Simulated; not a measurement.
Species: Ts. Configuration: [Rn] 5f14 6d9 7s2 7p5 7d1 (a chosen configuration; the ground configuration is not known). Calculated with a radial shooting solver on a logarithmic mesh with Libxc functionals: Dirac Kohn-Sham, PBE, spin-unpolarised, spherical densities, finite nucleus; open shells are shared between the two j in proportion to 2j + 1; Fermi nuclear charge, rms radius 6.13 fm (estimated from 0.836 A^(1/3) + 0.57 fm).

Spin-orbit splittings of the eigenvalues, e(l+1/2) - e(l-1/2), with zeta = 2 splitting/(2l+1) and mean radii in bohr:

| shell | occ. | splitting (eV) | zeta (eV) | <r> j=l-1/2 | <r> j=l+1/2 |
|---|---|---|---|---|---|
| 2p | 6 | 14030 | 9351 | 0.02801 | 0.04237 |
| 3p | 6 | 3418 | 2279 | 0.09029 | 0.1159 |
| 3d | 10 | 547.8 | 219.1 | 0.09851 | 0.1053 |
| 4p | 6 | 988.5 | 659.0 | 0.2060 | 0.2522 |
| 4d | 10 | 151.1 | 60.42 | 0.2430 | 0.2548 |
| 4f | 14 | 45.09 | 12.88 | 0.2337 | 0.2392 |
| 5p | 6 | 292.3 | 194.9 | 0.4191 | 0.5071 |
| 5d | 10 | 39.91 | 15.97 | 0.5306 | 0.5554 |
| 5f | 14 | 9.156 | 2.616 | 0.6195 | 0.6338 |
| 6p | 6 | 68.80 | 45.87 | 0.8659 | 1.076 |
| 6d | 9 | 6.488 | 2.595 | 1.289 | 1.369 |
| 7p | 5 | 9.272 | 6.181 | 2.100 | 2.836 |
| 7d | 1 | 0.1218 | 0.04872 | 6.971 | 7.849 |

The calculation behind this needed 0.35 s of wall time on one thread of Intel Xeon Platinum 8259CL. The host was shared with other jobs, which can slow a run.
